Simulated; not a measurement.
Reaction (ligand exchange at the Si–O bond): `FC(F)(F)O[SiH](Cl)Cl` + HI → `Cl[SiH](Cl)I` + `OC(F)(F)F`

Computed with an electronic-structure code on PBE0-D4/def2-TZVP structures; ΔE is electronic, products minus reactants. CBS: MP2 limit from def2 TZ/QZ plus the TZ coupled-cluster correction, frozen cores. DFT in def2-TZVPP. B3LYP here is the variant with VWN-RPA as its local correlation; programs differ in this. def2 core potentials past Kr. For I outer-core shells are correlated without core-valence functions, which leaves a few kJ/mol of doubt a bond. One conformer a species, not always the lowest.

Question: Is it downhill or uphill in electronic energy at CCSD(T)/CBS, and by how much? (An estimate is asked.)

Answer: Computed: Uphill: ΔE = +2.2 kcal/mol.

Question: What do these levels give: PBE-D4, r2SCAN-D4, B2PLYP, PBE, PBE0, B3LYP, MP2/def2-TZVPP, CCSD(T)/def2-TZVPP, MP2/def2-QZVPP, HF/CBS(def2), MP2/CBS(def2), CCSD/CBS(def2)? (Best estimate.)

Answer: the program gave: PBE-D4 -0.2, r2SCAN-D4 2.8, B2PLYP 3.4, PBE -0.5, PBE0 0.1, B3LYP 3.4, MP2/def2-TZVPP 2.1, CCSD(T)/def2-TZVPP 4.6, MP2/def2-QZVPP 0.9, HF/CBS(def2) 6.2, MP2/CBS(def2) -0.2, CCSD/CBS(def2) 2.7 kcal/mol.

Largest T1 diagnostic among the species: 0.011.

In def2-TZVPP, CCSD(T) changes the Hartree–Fock value by −1.2 kcal/mol (the triples alone add −0.5 kcal/mol) and MP2 changes it by −3.7 kcal/mol.

Wall times of runs on species here (2 to 9 atoms): PBE-D4/def2-TZVPP single point (4 runs), 0.4 to 3.2 s each on 2 threads, plus one NVIDIA H100 GPU for one of the runs; PBE0-D4/def2-TZVP vibrational analysis (3 runs), 3.6 to 73 s each on 2 threads. The processor was AMD EPYC 7R13 (where recorded). Some hosts and some GPUs were shared, so the times are rough. The program was a development build.
